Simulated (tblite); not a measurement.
C7H12NPSi.
Bonds: C1–C2, C2–C3, C2–C4, C4–C5 (aromatic), C5–N6 (aromatic), N6–C7 (aromatic), C7–Si8, C7–C9 (aromatic), C9–P10 (aromatic), C4–P10 (aromatic). Hydrogens: H11, H12, H13 on C1; H14 on C2; H15, H16, H17 on C3; H18 on C5; H19, H20, H21 on Si8; H22 on C9.

Computed with GFN2-xTB (tblite), gas phase: L-BFGS steps from a force-field or distance-geometry start until the largest atomic force falls under 0.01 eV/Å.

Step 16: E = -768.5905 eV
```
atom  x, y, z in Å  |  force x, y, z in eV/Å
C1     -2.8077    0.6394    0.7128    0.016   0.027  -0.014
C2     -1.9586   -0.5321    0.1968   -0.208  -0.053  -0.029
C3     -2.4652   -1.0499   -1.1606    0.028   0.009  -0.021
C4     -0.5041   -0.1505    0.0903   -0.166   0.014   0.007
C5      0.4587   -0.8584    0.7806    0.045   0.064  -0.051
N6      1.7627   -0.6456    0.7756    0.108  -0.065   0.060
C7      2.3164    0.3219    0.0561    0.084  -0.040   0.031
Si8     4.2082    0.4012    0.1951    0.125  -0.001  -0.026
C9      1.6100    1.1998   -0.7518   -0.013  -0.007   0.006
P10    -0.1031    1.1975   -0.9514   -0.106   0.008  -0.037
H11    -2.4220    1.5968    0.3672    0.035   0.002  -0.122
H12    -2.8081    0.6594    1.8003    0.032   0.003   0.011
H13    -3.8358    0.5521    0.3692   -0.002  -0.043   0.071
H14    -2.0447   -1.3484    0.9214   -0.035  -0.052   0.009
H15    -2.0086   -0.4986   -1.9830   -0.042   0.077   0.035
H16    -2.2073   -2.1012   -1.2830    0.011   0.054  -0.010
H17    -3.5467   -0.9454   -1.2462    0.091  -0.074   0.067
H18     0.1453   -1.6913    1.4097    0.048   0.058  -0.031
H19     4.5879    1.8222    0.2306   -0.017  -0.062   0.012
H20     4.8030   -0.2013   -1.0090   -0.078   0.038   0.057
H21     4.6674   -0.3073    1.3891   -0.099   0.058  -0.064
H22     2.1416    1.9590   -1.3115    0.141  -0.017   0.041
```

Step 17: E = -768.5979 eV
```
atom  x, y, z in Å  |  force x, y, z in eV/Å
C1     -2.8033    0.6413    0.7132    0.059   0.026  -0.047
C2     -1.9607   -0.5340    0.1956   -0.203  -0.048   0.005
C3     -2.4587   -1.0487   -1.1635    0.010   0.020  -0.002
C4     -0.5047   -0.1578    0.0934   -0.194   0.097  -0.032
C5      0.4598   -0.8598    0.7838    0.020   0.060  -0.066
N6      1.7626   -0.6409    0.7756    0.092  -0.112   0.098
C7      2.3113    0.3278    0.0552    0.095  -0.088   0.057
Si8     4.1999    0.3990    0.1965    0.185   0.033  -0.031
C9      1.6036    1.2023   -0.7533   -0.001  -0.002   0.008
P10    -0.1082    1.1910   -0.9496   -0.143   0.039  -0.068
H11    -2.4197    1.5899    0.3437    0.021   0.045  -0.102
H12    -2.7778    0.6736    1.8006    0.009   0.015  -0.016
H13    -3.8376    0.5546    0.3887    0.001  -0.072   0.082
H14    -2.0590   -1.3488    0.9175   -0.004  -0.105   0.051
H15    -2.0174   -0.4773   -1.9797   -0.033   0.057   0.010
H16    -2.1812   -2.0938   -1.2917    0.033   0.046  -0.040
H17    -3.5408   -0.9676   -1.2428    0.022  -0.058   0.055
H18     0.1432   -1.6920    1.4096    0.080   0.017   0.014
H19     4.5799    1.8195    0.2355   -0.006  -0.056   0.004
H20     4.7970   -0.2090   -1.0018   -0.074   0.041   0.022
H21     4.6670   -0.3117    1.3841   -0.108   0.046  -0.026
H22     2.1344    1.9618   -1.3122    0.138   0.000   0.025
```

Problem. Estimate the geometry and energy of step 18. (The exact step hangs on the optimiser's Hessian estimate; all steps are aligned on step 17, rigid shifts and turns removed.)

Solution. E = -768.6060 eV, largest force 0.214 eV/Å
```
atom  x, y, z in Å  |  force x, y, z in eV/Å
C1     -2.7975    0.6444    0.7131    0.072   0.024  -0.065
C2     -1.9661   -0.5372    0.1945   -0.114  -0.032   0.053
C3     -2.4512   -1.0472   -1.1674   -0.026   0.025   0.015
C4     -0.5084   -0.1648    0.0968   -0.145   0.149  -0.050
C5      0.4612   -0.8603    0.7861   -0.025   0.045  -0.066
N6      1.7637   -0.6373    0.7773    0.023  -0.114   0.086
C7      2.3066    0.3332    0.0551    0.074  -0.111   0.061
Si8     4.1934    0.3970    0.1978    0.173   0.061  -0.029
C9      1.5957    1.2047   -0.7544    0.016  -0.014   0.023
P10    -0.1167    1.1844   -0.9488   -0.101   0.060  -0.077
H11    -2.4169    1.5827    0.3142   -0.012   0.057  -0.065
H12    -2.7416    0.6911    1.8002   -0.012   0.034  -0.069
H13    -3.8394    0.5561    0.4135    0.011  -0.083   0.091
H14    -2.0758   -1.3513    0.9139    0.020  -0.142   0.081
H15    -2.0286   -0.4511   -1.9757   -0.035   0.025  -0.002
H16    -2.1495   -2.0841   -1.3030    0.057   0.045  -0.074
H17    -3.5336   -0.9951   -1.2381   -0.057  -0.041   0.026
H18     0.1426   -1.6924    1.4096    0.104  -0.013   0.048
H19     4.5702    1.8156    0.2413    0.021  -0.013  -0.004
H20     4.7888   -0.2176   -0.9932   -0.048   0.029  -0.049
H21     4.6648   -0.3162    1.3780   -0.101   0.020   0.040
H22     2.1278    1.9648   -1.3124    0.104  -0.011   0.028
```

The energy changes by -0.0081 eV. The first-order estimate −F·Δx gives -0.0113 eV and the mean of the old and new forces, exact on a quadratic surface, -0.0081 eV. The step makes an angle of 77° with the force vector and moves no atom by more than 0.040 Å.

What follows is the cost of the whole relaxation. Time: 0.72 s wall. Hardware: an AMD EPYC 9R45 with one thread, no GPU, shared host with 96 logical CPUs at a one-minute load of 73.
